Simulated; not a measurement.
C2HAu, SMILES `C#[C][Au]`. The species carries charge 0 and has multiplicity 1. Au takes the def2 core potential. Geometry: relaxed with PBE0-D4/def2-TZVP.

```xyz
4

C    -0.182   -0.785    0.114
C     0.087    0.378   -0.055
Au    0.513    2.220   -0.323
H    -0.419   -1.813    0.264
```

What is the dipole moment at B3LYP/def2-TZVPP? (Estimate.)

The program gave: 2.33 D, with components (0.52, 2.25, -0.33) D in this frame, pointing from negative to positive charge.

And with PBE, r2SCAN, ωB97M-V? (Estimate.)

Computed: PBE 2.09 D, r2SCAN 2.27 D, ωB97M-V 2.81 D.

Give the Mulliken charges with B3LYP, PBE, ωB97M-V in def2-TZVPP. (An estimate is asked.)

Computed: 
```tsv
atom	B3LYP	PBE	ωB97M-V
C1	0.06	0.03	-0.07
C2	-0.60	-0.50	-0.57
Au3	0.31	0.27	0.43
H4	0.23	0.20	0.21
```

B3LYP here is the variant with VWN-RPA as its local correlation; programs differ in this.

Wall times of runs on this molecule (4 atoms): PBE0-D4/def2-TZVPP single point, 1.5 s; B97M-V/def2-TZVPP single point, 6 s; PBE0-D4/def2-TZVP relaxation, 9.5 s; PBE0-D4/def2-TZVP vibrational analysis, 29 s. They ran on 2 threads (processor not recorded). The program was a development build.
